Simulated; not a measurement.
The numbers below are computed, except where a source is named.
Hf II, 71 electrons, occupied as [Xe] 4f14 5d1 6s1.75 7s0.25 (fractional occupations, a model configuration). Level of theory: Dirac Kohn-Sham, revPBE, spin-unpolarised, spherical densities, point nucleus; open shells fill j = l - 1/2 first (a radial shooting solver on a logarithmic mesh with Libxc functionals).

Unscreened Slater integrals over Kohn-Sham orbitals (eV). Large and small components are both included. Empty in this configuration: 5d5/2.

\begin{tabular}{lr}
integral & value \\ \hline
F0(7s1/2,7s1/2) & 3.2873 \\
F0(7s1/2,5d3/2) & 4.2731 \\
G2(7s1/2,5d3/2) & 0.27008 \\
F0(7s1/2,6s1/2) & 4.1039 \\
G0(7s1/2,6s1/2) & 0.22996 \\
F0(7s1/2,4f7/2) & 4.4961 \\
G3(7s1/2,4f7/2) & 0.060678 \\
F0(7s1/2,5d5/2) & 4.2613 \\
G2(7s1/2,5d5/2) & 0.27734 \\
F0(5d3/2,5d3/2) & 11.751 \\
F2(5d3/2,5d3/2) & 5.9421 \\
F0(5d3/2,6s1/2) & 9.0707 \\
G2(5d3/2,6s1/2) & 2.7805 \\
F0(5d3/2,4f7/2) & 15.398 \\
F2(5d3/2,4f7/2) & 3.4651 \\
G3(5d3/2,4f7/2) & 1.2535 \\
G5(5d3/2,4f7/2) & 0.95049 \\
F0(5d3/2,5d5/2) & 11.557 \\
F2(5d3/2,5d5/2) & 5.8366 \\
G2(5d3/2,5d5/2) & 5.8320 \\
G4(5d3/2,5d5/2) & 3.7853 \\
F0(6s1/2,6s1/2) & 7.9317 \\
F0(6s1/2,4f7/2) & 10.364 \\
G3(6s1/2,4f7/2) & 0.34549 \\
F0(6s1/2,5d5/2) & 8.9942 \\
G2(6s1/2,5d5/2) & 2.9203 \\
F0(4f7/2,4f7/2) & 37.207 \\
F2(4f7/2,4f7/2) & 17.608 \\
F4(4f7/2,4f7/2) & 11.033 \\
F6(4f7/2,4f7/2) & 7.9337 \\
F0(4f7/2,5d5/2) & 14.948 \\
F2(4f7/2,5d5/2) & 3.2505 \\
F4(4f7/2,5d5/2) & 1.5160 \\
G1(4f7/2,5d5/2) & 1.4192 \\
G3(4f7/2,5d5/2) & 1.1479 \\
G5(4f7/2,5d5/2) & 0.87268 \\
F0(5d5/2,5d5/2) & 11.373 \\
F2(5d5/2,5d5/2) & 5.7441 \\
F4(5d5/2,5d5/2) & 3.7263 \\
\end{tabular}

Cost: the run behind this needed 0.29 s of wall time on one thread (processor not recorded).
